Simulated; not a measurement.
Results of a calculation; reference values are marked as such.
Ag9+, configuration [Kr] 4d2. Code: a radial shooting solver on a logarithmic mesh with Libxc functionals. Model: scalar-relativistic Kohn-Sham, MS2 meta-GGA, spin-polarised, spherical densities, finite nucleus; open shells are filled with parallel spins first (spin-orbit coupling, left out, can overturn this in heavy ions); meta-GGA in the generalised Kohn-Sham scheme; Fermi nuclear charge, rms radius 4.5454 fm.

Normalised radial functions P(r) = r R(r), r in bohr:

```
   r/bohr * 4d up (the largest magnitude, 1.1, reaches the edge; | marks zero)
 0.003852                             *
 0.004378                             *
 0.004976                             *
 0.005656                             *
 0.006428                             *
 0.007306                             *
 0.008303                             *
 0.009437                             *
  0.01073                             *
  0.01219                             *
  0.01385                             *
  0.01575                             *
   0.0179                             *
  0.02034                             *
  0.02312                             *
  0.02628                             *
  0.02986                             |*
  0.03394                             |*
  0.03858                             |*
  0.04384                             |*
  0.04983                             | *
  0.05664                             | *
  0.06386                             |  *
  0.07258                             |   *
  0.08249                             |    *
  0.09375                             |     *
   0.1066                             |       *
   0.1211                             |        *
   0.1376                             |          *
   0.1564                             |            *
   0.1778                             |             *
   0.2021                             |              *
   0.2297                             |              *
    0.261                             |             *
   0.2967                             |           *
   0.3372                             |        *
   0.3832                             |   *
   0.4356                            *|
    0.495                      *      |
   0.5626                *            |
   0.6395          *                  |
   0.7268      *                      |
    0.826   *                         |
   0.9388  *                          |
    1.067   *                         |
    1.213      *                      |
    1.378           *                 |
    1.567               *             |
     1.78                    *        |
    2.024                       *     |
      2.3                          *  |
    2.614                           * |
    2.971                            *|
    3.377                             *
```

4d up: eigenvalue -156.80 eV, 1 radial node at r = 0.424 bohr, <r> = 1.03 bohr, 90 % of the charge inside 1.52 bohr.

Run time: the run behind this took 0.15 s on one thread (processor not recorded).
